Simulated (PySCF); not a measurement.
## Substituent effects on chemical shifts

Parent skeleton `[S-:1][CH:2]1[CH2:3][CH2:4]1`; one hydrogen on atom 2 is replaced by X. Hydrogens on one atom are averaged.

[PySCF: GIAO PBE0/pcSseg-1 shieldings; structure optimised with GFN2-xTB; averaged over atoms made equivalent by symmetry, fast rotation or ring inversion; one computed conformer; relativity neglected; isolated molecule]

Scale: CS2 for $^{33}$S (σref 503.73); $^{13}$C (σref 186.93), $^{1}$H (σref 31.72) vs TMS (reference shieldings calculated alike).

Parent (X = H): S1 -105.7, C2 21.8, C3/C4 15.5, H(C3)/H(C4) -0.39 ppm. Effects are Δδ = δ(X) − δ(H), positive for deshielding.

**Question.** Order these by the shift of S1, most shielded first.
A. X = cPr
B. X = allyl
C. X = 2-thienyl
D. X = C(S)CH3

**Answer.** B (+28.4 ppm), C (+53.4 ppm), A (+80.9 ppm), D (+212.9 ppm).

**Question.** Order these by the shift of C2, most shielded first.
A. X = C(S)CH3
B. X = allyl
C. X = cPr

**Answer.** C (+6.5 ppm), B (+9.2 ppm), A (+28.6 ppm).

**Question.** Order these by the shift of C3/C4, most shielded first.
A. X = 2-thienyl
B. X = allyl
C. X = C(S)CH3
D. X = cPr

**Answer.** C (+2.9 ppm), D (+4.7 ppm), B (+8.1 ppm), A (+23.0 ppm).

Time and hardware: 5 timed runs behind this (PBE0/pcSseg-1 NMR shielding; inputs of 9 to 16 atoms) took 4.8 to 75 s of wall time each (median 38 s), on one thread of various AMD EPYC and Arm Neoverse processors (where recorded). Some hosts were shared with other jobs, which can slow a run.
